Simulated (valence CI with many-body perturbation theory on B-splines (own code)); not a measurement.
## E1 line list for Ds7+

Method: valence CI with perturbative core correlation (CI+MBPT): three valence electrons over a frozen Dirac-Fock core [Rn] 5f14, radial functions for each j: 7 s, 7 p, 8 d, 6 f, 4 g, 1 h, with the one-electron correlation potential Σ1 (screened to all orders), the two-electron term Σ2, the three-electron term Σ3, Breit, model QED; selected single and double excitations, second order for the rest, scaled by the run's own slope (own B-spline code, finite nucleus).

No measured spectrum was set against this ion. As an estimate, terms of the open shell hold to 2 to 4 % of their energy, and close levels can change places; different configurations can be misplaced against each other by 1,000 to 8,000 cm⁻¹. The list stops below the first excitations out of the core. The start configuration was taken from a lighter ion of the sequence.

Lines 101 to 150 of 445 in falling wavelength, among levels below 278080 cm⁻¹, chosen from the strongest by gf and those to the six lowest levels. Wavelengths and rates use the calculated energies, so an error of 2000 cm⁻¹ moves a line at 111.5 nm by 2.2 % and its rate by three times that or more. Electric multipoles are in the length gauge, E1 and E2 with the static RPA response of the core. Weak lines are less certain than strong ones. Lines between different terms over intervals too small for the method are left out, as are lines whose strength nearly cancels. The highest levels of a list are the least certain.

Levels are named by their leading jj configuration (3d3/2^4 stands for four electrons in 3d with j = 3/2), which in mixed levels can hold well under half, so a name can repeat and another be missing. Letters in brackets count levels of one name in rising energy.

```
λ vac (nm)                          Upper                       Lower   A (s⁻¹)  log gf  Branch %
     111.5  (6d3/2 6d5/2 7p1/2) J=7/2 [a]  (6d3/2 6d5/2 7s) J=5/2 [a]  3.39e+08   -0.30       7.0
     111.3          (6d5/2^2 7p1/2) J=9/2          (6d5/2^2 7s) J=7/2  5.72e+08    0.03       6.8
     110.8          (6d5/2^2 7p1/2) J=7/2          (6d5/2^2 7s) J=5/2  4.67e+06   -2.16       0.0
     110.5  (6d3/2 6d5/2 7p1/2) J=7/2 [b]  (6d3/2 6d5/2 7s) J=7/2 [b]  3.94e+08   -0.24       3.9
     110.4  (6d3/2 6d5/2 7p1/2) J=5/2 [a]  (6d3/2 6d5/2 7s) J=5/2 [a]  3.33e+08   -0.44       4.8
     109.8          (6d3/2^2 7p1/2) J=5/2          (6d3/2^2 7s) J=3/2  6.90e+08   -0.13      26.8
     109.4          (6d5/2^2 7p1/2) J=1/2          (6d5/2^2 7s) J=1/2  1.08e+09   -0.41      11.6
     108.9          (6d3/2^2 7p3/2) J=3/2          (6d5/2^2 7s) J=3/2  3.31e+06   -2.63       0.0
     108.9         (6d3/2 7s 7p1/2) J=3/2          (6d5/2^2 7s) J=1/2  4.12e+05   -3.53       0.0
     108.7  (6d3/2 6d5/2 7p1/2) J=3/2 [b]  (6d3/2 6d5/2 7s) J=3/2 [b]  2.57e+08   -0.74       2.7
     108.5          (6d3/2^2 7p1/2) J=1/2          (6d3/2^2 7s) J=1/2  1.19e+09   -0.38      15.2
     107.6  (6d3/2 6d5/2 7p1/2) J=5/2 [b]  (6d3/2 6d5/2 7s) J=5/2 [b]  4.02e+08   -0.38       4.2
     107.5  (6d3/2 6d5/2 7p1/2) J=3/2 [a]  (6d3/2 6d5/2 7s) J=3/2 [a]  2.86e+08   -0.70       4.2
     107.4          (6d3/2^2 7p3/2) J=5/2          (6d5/2^2 7s) J=3/2  1.83e+07   -1.72       0.1
     107.4          (6d5/2^2 7p1/2) J=5/2          (6d5/2^2 7s) J=7/2  5.59e+06   -2.24       0.1
     107.0          (6d3/2^2 7p3/2) J=1/2          (6d5/2^2 7s) J=3/2  1.62e+03   -6.26       0.0
     106.3          (6d3/2^2 7p1/2) J=3/2          (6d3/2^2 7s) J=5/2  9.23e+08   -0.20      10.4
     105.8      (6d3/2 6d5/2 7p1/2) J=9/2      (6d3/2 6d5/2 7s) J=9/2  6.52e+08    0.04      10.9
     105.4          (6d3/2^2 7p1/2) J=5/2   (6d3/2 6d5/2^2) J=3/2 [b]  2.17e+07   -1.66       0.8
     105.3          (6d5/2^2 7p1/2) J=3/2          (6d5/2^2 7s) J=5/2  1.13e+09   -0.12      12.0
     105.0      (6d3/2 6d5/2 7p1/2) J=1/2  (6d3/2 6d5/2 7s) J=3/2 [a]  8.39e+08   -0.56      11.3
     104.9  (6d3/2 6d5/2 7p1/2) J=7/2 [a]  (6d3/2 6d5/2 7s) J=7/2 [a]  6.39e+08   -0.07      13.2
     104.3          (6d5/2^2 7p1/2) J=5/2          (6d5/2^2 7s) J=5/2  5.60e+08   -0.26       6.7
     104.0  (6d3/2 6d5/2 7p1/2) J=7/2 [b]  (6d3/2 6d5/2 7s) J=5/2 [b]  1.42e+06   -2.73       0.0
     103.9  (6d3/2 6d5/2 7p1/2) J=5/2 [a]  (6d3/2 6d5/2 7s) J=7/2 [a]  8.66e+08   -0.07      12.6
     103.5          (6d5/2^2 7p1/2) J=7/2          (6d5/2^2 7s) J=9/2  1.02e+09    0.12      10.6
     103.1  (6d3/2 6d5/2 7p1/2) J=3/2 [a]  (6d3/2 6d5/2 7s) J=5/2 [a]  3.79e+08   -0.62       5.5
     103.0  (6d3/2 6d5/2 7p1/2) J=3/2 [b]  (6d3/2 6d5/2 7s) J=5/2 [b]  9.62e+07   -1.21       1.0
     102.4  (6d3/2 6d5/2 7p1/2) J=5/2 [b]  (6d3/2 6d5/2 7s) J=3/2 [a]  2.77e+08   -0.58       2.9
     101.4  (6d3/2 6d5/2 7p1/2) J=7/2 [b]      (6d3/2 6d5/2 7s) J=9/2  1.03e+09    0.10      10.3
     101.0          (6d5/2^2 7p1/2) J=9/2          (6d5/2^2 7s) J=9/2  7.32e+08    0.05       8.7
     99.69          (6d3/2^2 7p3/2) J=5/2          (6d5/2^2 7s) J=7/2  9.90e+05   -3.05       0.0
     99.69          (6d3/2^2 7p1/2) J=3/2          (6d3/2^2 7s) J=3/2  3.76e+08   -0.65       4.3
     99.64          (6d3/2^2 7p1/2) J=1/2             (6d5/2^3) J=3/2  1.05e+06   -3.50       0.0
     98.51          (6d3/2^2 7p3/2) J=7/2          (6d5/2^2 7s) J=7/2  2.53e+04   -4.53       0.0
     98.46  (6d3/2 6d5/2 7p1/2) J=5/2 [b]  (6d3/2 6d5/2 7s) J=5/2 [a]  1.39e+08   -0.92       1.4
     98.28  (6d3/2 6d5/2 7p1/2) J=3/2 [b]  (6d3/2 6d5/2 7s) J=3/2 [a]  5.69e+08   -0.48       6.0
     98.22          (6d3/2^2 7p3/2) J=3/2          (6d5/2^2 7s) J=5/2  1.72e+07   -2.00       0.1
     96.99          (6d3/2^2 7p3/2) J=5/2          (6d5/2^2 7s) J=5/2  3.93e+07   -1.48       0.2
     96.45  (6d3/2 6d5/2 7p1/2) J=7/2 [a]             (6d5/2^3) J=5/2  2.75e+07   -1.51       0.6
     96.00          (6d3/2^2 7p1/2) J=3/2   (6d3/2 6d5/2^2) J=3/2 [b]  9.08e+05   -3.30       0.0
     95.87          (6d3/2^2 7p3/2) J=7/2          (6d5/2^2 7s) J=5/2  1.14e+05   -3.90       0.0
     95.62  (6d3/2 6d5/2 7p1/2) J=5/2 [a]             (6d5/2^3) J=5/2  1.92e+04   -4.80       0.0
     95.43  (6d3/2 6d5/2 7p1/2) J=7/2 [b]  (6d3/2 6d5/2 7s) J=5/2 [a]  3.65e+07   -1.40       0.4
     94.63  (6d3/2 6d5/2 7p1/2) J=3/2 [b]  (6d3/2 6d5/2 7s) J=5/2 [a]  2.05e+08   -0.96       2.2
     94.24          (6d3/2^2 7p1/2) J=5/2   (6d3/2 6d5/2^2) J=7/2 [b]  3.70e+03   -5.53       0.0
     94.15          (6d5/2^2 7p1/2) J=1/2          (6d5/2^2 7s) J=3/2  2.32e+07   -2.21       0.2
     94.00      (6d3/2 6d5/2 7p1/2) J=9/2  (6d3/2 6d5/2 7s) J=7/2 [a]  1.01e+08   -0.88       1.7
     93.75         (6d3/2 7s 7p1/2) J=3/2          (6d5/2^2 7s) J=3/2  1.39e+07   -2.14       0.2
     93.30  (6d3/2 6d5/2 7p1/2) J=5/2 [b]  (6d3/2 6d5/2 7s) J=7/2 [a]  2.80e+08   -0.66       2.9
```

The calculation behind this took 99 s on one thread of Intel Xeon at 2.3 GHz. The host was shared with other jobs, which can slow a run.
